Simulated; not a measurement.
Reaction (formal exchange of groups at a B–C bond): `BC(=C)O[SiH2]F` + `BC=C` → `B/C=C/B` + `C=CO[SiH2]F`

Calculated with an electronic-structure code (gas phase, PBE0-D4/def2-TZVP geometries, no zero-point term in ΔE). CBS: MP2 limit from def2 TZ/QZ plus the TZ coupled-cluster correction, frozen cores. Functionals use def2-TZVPP. B3LYP here is the variant with VWN-RPA as its local correlation; programs differ in this. Each species was taken in one conformer, which may not be the lowest.

| level | ΔE (kJ/mol) | difference from CCSD(T)/CBS |
| --- | --- | --- |
| PBE-D4 | 13.6 | 2.4 |
| r2SCAN-D4 | 13.3 | 2.1 |
| PBE0-D4 | 12.1 | 0.9 |
| B3LYP-D4 | 11.9 | 0.7 |
| ωB97X-V | 10.5 | -0.7 |
| ωB97M-V | 12.3 | 1.1 |
| B2PLYP | 9.0 | -2.2 |
| PBE | 11.0 | -0.2 |
| r2SCAN | 12.7 | 1.5 |
| PBE0 | 9.9 | -1.3 |
| B3LYP | 7.7 | -3.5 |
| HF/def2-TZVPP | 2.8 | -8.4 |
| MP2/def2-TZVPP | 10.4 | -0.8 |
| SCS-MP2/def2-TZVPP | 9.1 | -2.1 |
| CCSD/def2-TZVPP | 9.0 | -2.2 |
| CCSD(T)/def2-TZVPP | 11.3 | 0.1 |
| HF/def2-QZVPP | 2.7 | -8.5 |
| MP2/def2-QZVPP | 10.3 | -0.9 |
| SCS-MP2/def2-QZVPP | 8.9 | -2.3 |
| HF/CBS(def2) | 2.7 | -8.5 |
| MP2/CBS(def2) | 10.3 | -0.9 |
| CCSD/CBS(def2) | 8.9 | -2.3 |
| CCSD(T)/CBS | 11.2 | 0 |

Largest T1 diagnostic among the species: 0.012.

The D4 term adds +4.2 kJ/mol with B3LYP and +2.2 kJ/mol with PBE0; it sums over pairs of atoms, weighted by their polarisabilities, and B3LYP, whose exchange is more repulsive, gets the larger term. In def2-TZVPP, CCSD(T) changes the Hartree–Fock value by +8.5 kJ/mol (the triples alone add +2.3 kJ/mol) and MP2 changes it by +7.6 kJ/mol.

CCSD(T)/CBS has its own doubt, a few kJ/mol and more with outer-core shells, so smaller differences from it don't rank the levels.

Wall times of runs on species here (8 to 12 atoms): PBE-D4/def2-TZVPP single point (4 runs), 2 to 2.5 s each on 2 to 4 threads; r2SCAN-D4/def2-TZVPP single point (4 runs), 3.7 to 4.7 s each on 2 to 4 threads; MP2/def2-QZVPP single point (4 runs), 17 to 26 s each on 2 to 4 threads; PBE0-D4/def2-TZVP vibrational analysis (2 runs), 58 s to 2 min each on 2 threads. They ran on Arm Neoverse V1 or Arm Neoverse V2 (where recorded). Some hosts were shared with other jobs. The program was a development build.
